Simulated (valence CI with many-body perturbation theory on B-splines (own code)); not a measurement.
Values are calculated unless marked as measured or tabulated.
**Basis-set convergence for Mt XLVI**

Method: relativistic CI+MBPT: four valence electrons over a frozen Dirac-Fock core [Kr] 4d10 4f14, radial functions for each j: 9 s, 9 p, 8 d, 6 f, 3 g, 1 h, with the one-electron correlation potential Σ1 (screened to all orders), the two-electron term Σ2, the three-electron term Σ3, Breit, model QED; selected single and double excitations, second order for the rest, scaled by the run's own slope (own B-spline code, finite nucleus).

No measured spectrum was set against this ion. As an estimate, large intervals hold to a few tenths of a per cent, small ones and those within an open d or f shell to about a per cent. The list stops below the first excitations out of the core. The start configuration was taken from a lighter ion of the sequence.

The reference run has the lowest level (5s^2 5p1/2^2) J=0 and an ionisation energy of 2046.43 eV. Its largest variational space holds 11045 state functions.

Levels are named by their leading jj configuration (3d3/2^4 stands for four electrons in 3d with j = 3/2), which in mixed levels can hold well under half, so a name can repeat and another be missing.

Changed runs:
A. basis 6 s, 6 p, 5 d, 3 f, 1 g
B. basis 5 s, 5 p, 4 d, 2 f

Excitation energies of the reference run in cm⁻¹, and shifts in cm⁻¹:

```tsv
Level	Reference	A	B
(5s^2 5p1/2 5p3/2) J=1	1779150	-213	-485
(5s^2 5p1/2 5p3/2) J=2	1806280	-110	-118
(5s 5p1/2^2 5p3/2) J=2	2627650	-222	-392
(5s 5p1/2^2 5p3/2) J=1	2719120	-66	+71
Ionisation energy (eV)	2046.43	-0.06	-0.15
```

Run times: 3 timed runs behind this took 47 to 65 s of wall time each, on one thread of Arm Neoverse V2. The hosts were shared, so the times are rough.
